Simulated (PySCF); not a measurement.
NMR data simulated for an unnamed compound:

¹H NMR (500 MHz, computed): δ 9.53 (d, 1H), 8.03 (d, 1H), 7.43 (m, 1H), 5.50 (s, 2H), 2.66 (s, 3H), 0.21 (br s, 1H).

¹³C{¹H} NMR (computed): δ 169.6 (C), 155.0 (CH), 136.9 (CH), 128.0 (CH), 32.0 (CH3).

Method: GFN2-xTB structure, shieldings: GIAO PBE0/pcSseg-1, in PySCF (one conformer, no relativistic terms, one averaged value for each set of equivalent atoms, gas phase).

References, each an isolated molecule treated in the same way: TMS for ¹H (31.72 ppm), ¹³C (186.93 ppm).

Which of these does the molecule contain: a nitrile, an ester, a heteroaromatic ring, an NH or NH2 group, a Si–CH3 group, a Si–H bond?

Answers


- A nitrile: no.
- An ester: no.
- A heteroaromatic ring: yes.
- An NH or NH2 group: yes (δH 0.21 (br s)).
- A Si–CH3 group: no.
- A Si–H bond: yes (δH 5.50 (s)).

The data belong to `C1([SiH2]NC)=CC=CN=N1`, C5H9N3Si; they needn't prove each group on their own.

Carbon signals by region: 1 in the far downfield region (above 160 ppm), 3 in the sp2 and nitrile region (100–160 ppm), 1 below 50 ppm. Above 160 ppm: 169.6, substituted aromatic carbon next to a ring nitrogen.

Exchangeable OH/NH protons stand at their gas-phase positions; hydrogen bonding in a real sample shifts them, mostly to higher δ. Shifts are as computed. Against solution values, carbons near 30 ppm lie about +3 ppm off and those near 130 ppm about +5 ppm. Of 1309 compounds with measured shifts, 239 miss one by over three times the rms of a fit or turn the order of signals round; such compounds aren't used in these exercises. No couplings were computed; multiplicities are counted from neighbouring protons, with m where these are inequivalent, close in shift, in a saturated or five-membered ring or joined by F or P, and br s for small geminal =CH2 splittings.

Time and hardware: the PBE0/pcSseg-1 NMR shielding run behind this (18 atoms in its input) took 71 s on one thread of Arm Neoverse N1, with a peak memory of 0.92 GiB. The host was shared, so the time is rough.
